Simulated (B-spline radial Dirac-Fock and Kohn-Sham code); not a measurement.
## How the levels of berkelium move as electrons are removed

The computed values come from a radial B-spline solver: multi-electron Dirac-Fock with separately optimised hole states, Breit and Lamb-shift corrections added in first order. Each ion is free and in its tabulated ground configuration. Correlation energy is missing from these numbers.

Reference: Bk¹⁹⁺, [Xe] 4f14 5d10, with K 131966.4 eV, L1 25682.8 eV, L2 24786.7 eV, N2 1978.3 eV, O3 634.3 eV, Kα1 (K-L3) 112115.5 eV, Kβ1 (K-M3) 126565.0 eV, Lℓ (L3-M1) 12880.3 eV. Shifts from it, in eV (a dash: the subshell is empty, belongs to an open shell averaged over j, or its hole state is left out as unreliable):

| ion | configuration | K | L1 | L2 | N2 | O3 | Kα1 | Kβ1 | Lℓ |
| --- | --- | --- | --- | --- | --- | --- | --- | --- | --- |
| Bk²⁰⁺ | [Xe] 4f14 5d9 | ? | ? | ? | ? | ? | ? | ? | ? |
| Bk²¹⁺ | [Xe] 4f14 5d8 | +79.0 | +79.0 | +79.1 | +73.2 | +60.7 | +0.11 | +2.79 | +2.42 |
| Bk²²⁺ | [Xe] 4f14 5d7 | +119.7 | +119.6 | +119.9 | +110.7 | +91.6 | +0.18 | +4.33 | +3.75 |
| Bk²³⁺ | [Xe] 4f14 5d6 | +161.3 | +161.1 | +161.4 | +148.8 | +122.9 | +0.28 | +5.98 | +5.15 |
| Bk²⁴⁺ | [Xe] 4f14 5d5 | +203.6 | +203.3 | +203.8 | +187.5 | +154.5 | +0.38 | +7.73 | +6.64 |

Task: Give the missing shifts for Bk²⁰⁺.

Result: K +39.1, L1 +39.1, L2 +39.2, N2 +36.3, O3 +30.1, Kα1 +0.05, Kβ1 +1.34, Lℓ +1.17 (eV).

Over this range K (1s) moves by +203.6 eV and Kα1 by +0.4 eV: a line is a difference of two levels that shift in the same direction.
